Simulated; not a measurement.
Program: an electronic-structure code. Geometries: PBE0-D4/def2-TZVP. ΔE: electronic, gas phase. CBS: MP2 limit from def2 TZ/QZ plus the TZ coupled-cluster correction, frozen cores. This one scheme is used for every species. Functionals use def2-TZVPP. Each species was taken in one conformer, which may not be the lowest.

`C#C[SiH2][AlH][Cl]` + `N[SiH3]` → `[SiH3][NH][AlH][Cl]` + `C#C[SiH3]`  (cleavage of the Al–Si bond)

(1) Is it downhill or uphill in electronic energy at CCSD(T)/CBS, and by how much? (Best estimate.)

(2) What do these levels give: LDA (SPW92), PBE-D4, r2SCAN-D4, BHLYP-D4, ωB97X-V, ωB97M-V, PBE, PBE0, RPA@PBE/def2-TZVPP, CCSD/def2-SVP, SCS-MP2/def2-TZVPP, HF/CBS(def2)? (Estimate.)

Largest T1 diagnostic among the species: 0.013.

Answers

(1) Computed: Downhill: ΔE = -104.4 kJ/mol.

(2) The calculation gave: LDA (SPW92) -87.5, PBE-D4 -83.6, r2SCAN-D4 -100.7, BHLYP-D4 -108.1, ωB97X-V -100.9, ωB97M-V -107.5, PBE -81.8, PBE0 -86.6, RPA@PBE/def2-TZVPP -105.9, CCSD/def2-SVP -111.5, SCS-MP2/def2-TZVPP -114.2, HF/CBS(def2) -113.1 kJ/mol.

From PBE to PBE0 (25 % exact exchange), in def2-TZVPP and without D4, ΔE moves by −4.8 kJ/mol. At CCSD(T), def2-SVP lies −6.7 kJ/mol from the extrapolated value and def2-TZVPP −1.4 kJ/mol. Leaving LDA and LC-ωPBE aside and taking each functional with its dispersion term where it has one, the values spread over 24.5 kJ/mol, from BHLYP-D4 to PBE-D4. LDA lies −5.7 kJ/mol from PBE without D4.

Wall times of runs on species here (7 to 9 atoms): CCSD(T)/def2-SVP single point (4 runs), 0.3 to 3.7 s each; BHLYP-D4/def2-TZVPP single point (4 runs), 0.7 to 6 s each; wB97X-V/def2-TZVPP single point (4 runs), 1.8 to 15 s each; PBE0-D4/def2-TZVP vibrational analysis (4 runs), 15 s to 3.2 min each. They ran on 2 to 4 threads of Arm Neoverse V1 or Arm Neoverse V2 (where recorded). Some hosts were shared, so the times are rough. The program was a development build.
